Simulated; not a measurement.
A set of 12 reactions (redistribution), with CCSD(T)/CBS values in kJ/mol:

| reaction | ΔE |
| --- | --- |
| `O[CH2][AlH][Cl]` + `BCBCC#C` → `C#C[CH2][AlH][CH2]O` + `BCBCl` | 79.3 |
| `O[SiH](O)[O][AlH2]` + `F[CH2][AlH][Br]` → `O[SiH](Br)[O][AlH2]` + `[OH][AlH][CH2]F` | 32.9 |
| `SC[SiH2][SeH]` + `C[B](F)[GeH3]` → `F[SiH2]CS` + `C[B]([GeH3])[SeH]` | -30.1 |
| `F[B](F)[SnH3]` + `C[SiH2][NH][AlH2]` → `F[B](F)[AlH2]` + `C[SiH2][NH][SnH3]` | 121.0 |
| `F[SiH2]S[SiH2]Cl` + `F[SiH](Br)N[SiH3]` → `F[SiH](F)S[SiH2]Cl` + `[SiH3]N[SiH2]Br` | 1.0 |
| `F[SiH2]S[SiH2]Cl` + `CB(C)S` → `CB(C)[SiH2]Cl` + `F[SiH2]SS` | 220.2 |
| `[OH][In]([SH])[SH]` + `N[SiH2]O[SiH3]` → `[NH2][In]([OH])[SH]` + `[SiH3]O[SiH2]S` | 78.9 |
| `[BH2][AlH][BH]O` + `[F][Al]([F])[SH]` → `O[BH][AlH2]` + `B[S][Al]([F])[F]` | -123.8 |
| `C[SiH](Cl)[SnH3]` + `BC[SiH2]O` → `O[SiH2][CH2][SnH3]` + `B[SiH](C)Cl` | 73.1 |
| `C[SiH](F)P` + `[SiH3]N[SiH](Cl)Cl` → `C[SiH](F)N[SiH](Cl)Cl` + `[SiH3]P` | -26.5 |
| `C[SiH](F)P` + `C=C(O)[SiH3]` → `C[SiH](O)P` + `C=C(F)[SiH3]` | 51.0 |
| `C1N[SiH2]1` + `NB(Cl)CF` → `F[SiH]1CN1` + `CB(N)Cl` | -254.3 |

Gas-phase electronic energies from the program, PBE0-D4/def2-TZVP geometries. CCSD(T)/CBS is the MP2 limit (def2-TZVPP, def2-QZVPP) plus CCSD(T) − MP2 in def2-TZVPP, frozen cores. This one scheme is used for every species. DFT in def2-TZVPP. B3LYP here is the variant with VWN-RPA as its local correlation; programs differ in this. Elements past krypton have def2 core potentials. For Br, Ge, In, Se, Sn outer-core shells are correlated without core-valence functions, which leaves a few kJ/mol of doubt a bond. Scalar relativity is left out up to krypton. Each species was taken in one conformer, which may not be the lowest. Close contacts that the SMILES don't draw, and that count in the energies: H···Al 1.92 Å in `B[S][Al]([F])[F]`.

Q: Give the mean, mean absolute and largest difference (level minus CCSD(T)/CBS, kJ/mol) for: PBE0-D4, B3LYP-D4, B2PLYP, PBE, r2SCAN, PBE0, HF/def2-TZVPP, MP2/def2-TZVPP, CCSD/def2-TZVPP, CCSD(T)/def2-TZVPP, HF/def2-QZVPP, MP2/def2-QZVPP, HF/CBS(def2), CCSD/CBS(def2). (An estimate is asked.)

A: Computed: 
```json
{"level": "PBE0-D4", "mean": "4.0", "mean absolute": "5.8", "largest": "21.3"}
{"level": "B3LYP-D4", "mean": "1.6", "mean absolute": "5.4", "largest": "9.6"}
{"level": "B2PLYP", "mean": "1.5", "mean absolute": "3.7", "largest": "-9.9"}
{"level": "PBE", "mean": "4.5", "mean absolute": "8.4", "largest": "25.1"}
{"level": "r2SCAN", "mean": "4.2", "mean absolute": "5.5", "largest": "24.8"}
{"level": "PBE0", "mean": "4.5", "mean absolute": "6.0", "largest": "16.4"}
{"level": "HF/def2-TZVPP", "mean": "-0.2", "mean absolute": "13.4", "largest": "-75.0"}
{"level": "MP2/def2-TZVPP", "mean": "0.9", "mean absolute": "4.6", "largest": "14.8"}
{"level": "CCSD/def2-TZVPP", "mean": "0.4", "mean absolute": "4.0", "largest": "-16.3"}
{"level": "CCSD(T)/def2-TZVPP", "mean": "0.7", "mean absolute": "2.0", "largest": "4.6"}
{"level": "HF/def2-QZVPP", "mean": "-0.3", "mean absolute": "13.1", "largest": "-74.3"}
{"level": "MP2/def2-QZVPP", "mean": "0.4", "mean absolute": "5.1", "largest": "13.0"}
{"level": "HF/CBS(def2)", "mean": "-0.3", "mean absolute": "13.1", "largest": "-74.2"}
{"level": "CCSD/CBS(def2)", "mean": "-0.3", "mean absolute": "2.5", "largest": "-14.1"}
```

The largest T1 diagnostic in the set is 0.016, for `BCBCC#C` (customary mark 0.02).

CCSD(T)/CBS is a level of theory with its own doubt, and the functionals carry their triple-zeta basis error, so these figures describe this set and don't rank the functionals.

Wall-clock times of runs on species here (5 to 14 atoms): PBE0-D4/def2-TZVPP single point (46 runs), 0.7 to 8 s each on 2 to 4 threads, plus one NVIDIA H100 GPU for one of the runs; B3LYP-D4/def2-TZVPP single point (46 runs), 0.9 to 17 s each on 2 to 4 threads, plus one NVIDIA H100 GPU for one of the runs; CCSD(T)/def2-QZVPP single point (2 runs), 16 s each on one NVIDIA H100 GPU, with 2 threads; PBE0-D4/def2-TZVP relaxation (46 runs), 6 s to 2.3 min each on 2 to 4 threads, plus one NVIDIA H100 GPU for 2 of the runs; CCSD(T)/def2-TZVPP single point (46 runs), 2.9 s to 15 min each on 2 to 4 threads, plus one NVIDIA H100 GPU for 3 of the runs; PBE0-D4/def2-TZVP vibrational analysis (34 runs), 17 s to 4.3 min each on 2 to 4 threads. They ran on various AMD EPYC, Arm Neoverse and Intel Xeon processors (where recorded). Some hosts and some GPUs were shared, and the program was a development build.
